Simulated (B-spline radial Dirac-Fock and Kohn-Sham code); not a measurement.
Np²⁺: input and output of one calculation

ΔSCF core binding energies without Breit or QED terms, calculated with a radial B-spline solver. Keys: rel is the Hamiltonian (dirac, or spin-free x2c and nr, where L3 and M5 stand for the whole 2p and 3d shells), method is hf or an exchange,correlation pair (spin-unpolarised, also for the hole states), nuc the nuclear model, radius_factor scales its radius, rmax is the box in bohr, h the logarithmic mesh step, order the B-spline order, points the quadrature points per cell, c_factor scales the speed of light, and damp, ndamp, maxit and tol steer the iteration. The run stops when the commutator error falls below 10·tol·max(1, Z/10), or the numerical noise floor, and the energy has settled to about 1e-8 Ha; the virial ratio is −V/T.

Input (task.json):

```json
{"items": [{"Z": 93, "q": 2, "cfg": [[1, 0, 2], [2, 0, 2], [2, 1, 6], [3, 0, 2], [3, 1, 6], [3, 2, 10], [4, 0, 2], [4, 1, 6], [4, 2, 10], [4, 3, 14], [5, 0, 2], [5, 1, 6], [5, 2, 10], [5, 3, 5], [6, 0, 2], [6, 1, 6]], "A": 237, "rrms": 5.7436, "do": "settings", "holes": ["K", "L3", "M5"],
  "settings": [{"rel": "dirac", "method": "hf", "nuc": "fermi", "radius_factor": 1.0, "rmax": 45.0, "h": 0.3, "order": 8, "points": 10, "c_factor": 1.0, "maxit": 77, "damp": 0.5, "ndamp": 3, "tol": 1e-14}]}]}
```

Command: `python xray2_run.py task.json out`

Ground-state iterations:

```
iter   energy (Ha)        error
   1   -28835.08114272  3.83e+00
   2   -28842.74042901  4.15e-01
   3   -28845.87483042  1.37e-01
   4   -28846.16970775  4.38e-02
   5   -28846.19792893  1.60e-02
   6   -28846.20406128  6.96e-03
   7   -28846.20489720  1.85e-03
   8   -28846.20499349  5.75e-04
   9   -28846.20499982  5.66e-05
  10   -28846.20499989  1.05e-05
  11   -28846.20499989  3.84e-07
  12   -28846.20499989  2.08e-08
```

The ground state converged in 12 iterations, with total energy -28846.20500 Ha, virial ratio 1.81351 and highest orbital energy -19.04 eV. ΔSCF binding energies: K (1s) 119443.8 eV, L3 (2p3/2) 17684.9 eV, M5 (3d5/2) 3687.4 eV.

One setting is outside the advised range (tolerance below the noise), but here it does no visible harm: the result matches the run with default settings.
